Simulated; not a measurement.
An input meant for Al₅As₄H₁₆⁻, a cluster cut from zinc blende AlAs (hydrogen-capped) (charge -1, singlet).

```yaml
crystal:
  periodic: [false, false, false]
  atoms:
    - {symbol: Al, position_ang: [0.229802, -3.094670, -0.138707]}
    - {symbol: Al, position_ang: [0.230440, -0.140248, -3.091179]}
    - {symbol: Al, position_ang: [-2.709708, 0.005159, 0.011119]}
    - {symbol: Al, position_ang: [0.250025, 0.136833, 3.093079]}
    - {symbol: Al, position_ang: [0.244547, 3.094063, 0.138362]}
    - {symbol: As, position_ang: [-1.090075, -1.360675, -1.358301]}
    - {symbol: As, position_ang: [1.344583, -1.569436, 1.560563]}
    - {symbol: As, position_ang: [1.340880, 1.568176, -1.572905]}
    - {symbol: As, position_ang: [-1.071988, 1.363803, 1.366149]}
    - {symbol: H, position_ang: [1.392414, -3.753593, -1.042894]}
    - {symbol: H, position_ang: [-0.710634, -4.058092, 0.747240]}
    - {symbol: H, position_ang: [1.394829, -1.041976, -3.749931]}
    - {symbol: H, position_ang: [-0.711419, 0.744253, -4.054952]}
    - {symbol: H, position_ang: [-3.528742, -0.976587, 0.994850]}
    - {symbol: H, position_ang: [-3.532365, 0.987954, -0.968623]}
    - {symbol: H, position_ang: [-0.686066, -0.740437, 4.068225]}
    - {symbol: H, position_ang: [1.425969, 1.034578, 3.736926]}
    - {symbol: H, position_ang: [-0.695788, 4.066975, -0.737461]}
    - {symbol: H, position_ang: [1.420797, 3.740588, 1.033665]}
    - {symbol: H, position_ang: [-2.008923, -2.228106, -2.224558]}
    - {symbol: H, position_ang: [2.240549, -2.449040, 2.435482]}
    - {symbol: H, position_ang: [2.490218, -0.860719, 0.838390]}
    - {symbol: H, position_ang: [2.229386, 2.447126, -2.456037]}
    - {symbol: H, position_ang: [2.492203, 0.850667, -0.868887]}
    - {symbol: H, position_ang: [-1.980932, 2.233404, 2.240374]}
basis:
  gaussian: {orbitals: def2-mTZVP}
total_charge: -1
magnetization: {spin_polarized: true, initial_magnetization: 3}
hamiltonian: {xc: {name: SPW92}}
output: {forces: true}
```

```sh
$ dft run in.yaml --threads 2 --pin off --events-out ev --progress --plain --max-ram 20480MiB --backend cuda --devices 0, --max-vram 18GiB
```

(1) Predict how the program answers.

Results:

(1) The program refused the input. The number of unpaired electrons doesn't fit the electron count.
```
Error: a molecule whose nuclei and cores have a total charge of 213 cannot have a net charge of -1 together with 3 unpaired electrons
```

Timing: the run behind this (25 atoms in its input) lasted 0.05 s of wall time on one NVIDIA H100 GPU, with 2 threads of AMD EPYC 7R13. The host and GPU were shared, so the time is rough. The program was a development build.
